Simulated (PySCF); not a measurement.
Predicted microwave data (PBE0/def2-SVPD in PySCF (dipole) on a GFN2-xTB geometry, gas phase) for one isomer of C5H12N2:

| Quantity | Value |
| --- | --- |
| Rotational constants | A = 3331, B = 2905, C = 2171 MHz |
| Dipole components | \|μa\| = 0.07 D, \|μb\| = 1.35 D, \|μc\| = 0.03 D |
| Inertial defect | -92.92 u·Å² |
| κ | 0.27 |

Question: Which structure is it? (One computed conformer of each.)
A. `[NH2:1][CH2:2][C@@H:3]([NH2:4])[CH:5]1[CH2:6][CH2:7]1` with H–N1–C2–C3 -54° and 63°, N1–C2–C3–N4 57°, C2–C3–N4–H 64° and -178°, C2–C3–C5–C6 157°
B. `[CH3:1][N:2]1[CH2:3][CH2:4][CH2:5][N:6]1[CH3:7]` with C1–N2–C3–C4 96°, N2–C3–C4–C5 7°, C3–C4–C5–N6 13°, C4–C5–N6–C7 92°
C. `[CH3:1][CH2:2][NH:3][NH:4][CH:5]1[CH2:6][CH2:7]1` with C1–C2–N3–N4 68°, C2–N3–N4–C5 -159°, N3–N4–C5–C6 -88°
D. `[CH3:1][CH2:2][N:3]([NH2:4])[CH:5]1[CH2:6][CH2:7]1` with C1–C2–N3–N4 163°, C2–N3–N4–H 78° and -163°, C2–N3–C5–C6 94°
E. `[CH3:1][C@@:2]1([NH2:3])[CH2:4][CH2:5][NH:6][CH2:7]1` with C1–C2–N3–H -63° and 56°, C1–C2–C4–C5 122°, C2–C4–C5–N6 -26°, C4–C5–N6–C7 39°, C5–N6–C7–C2 -37°

Answer: B. It is CN1CCCN1C, an asymmetric top. The candidates at the same level (rigid rotor, commonest isotopes):

| SMILES | A (MHz) | B (MHz) | C (MHz) | μa (D) | μb (D) | μc (D) | Δ (u·Å²) | point group | rotor |
| --- | --- | --- | --- | --- | --- | --- | --- | --- | --- |
| CN1CCCN1C | 3331 | 2905 | 2171 | 0.07 | 1.35 | 0.03 | -92.92 | near C2 | asymmetric top |
| CCN(N)C1CC1 | 3529 | 2310 | 1525 | 1.07 | 0.31 | 1.07 | -30.56 | C1 | asymmetric top |
| CCNNC1CC1 | 7556 | 1229 | 1143 | 0.47 | 1.11 | 1.01 | -36.03 | C1 | near-prolate asymmetric top |
| NC[C@@H](N)C1CC1 | 5042 | 1585 | 1318 | 2.12 | 0.80 | 0.02 | -35.62 | C1 | asymmetric top |
| C[C@@]1(N)CCNC1 | 4014 | 2251 | 2129 | 1.60 | 0.19 | 1.56 | -113.12 | C1 | asymmetric top |

`NC[C@@H](N)C1CC1` has A 51 % too high; `C[C@@]1(N)CCNC1` has B 23 % too low; `CCNNC1CC1` has A 127 % too high; `CCN(N)C1CC1` has C 30 % too low. No structure here is proved a minimum.

Run times: 5 timed runs behind this (TDDFT PBE0/def2-SVPD; inputs of 19 atoms) took 48 s to 2.2 min of wall time each (median 84 s), on one thread of Arm Neoverse V2 or Intel Xeon at 2.5 GHz (where recorded). Some hosts were shared with other jobs.
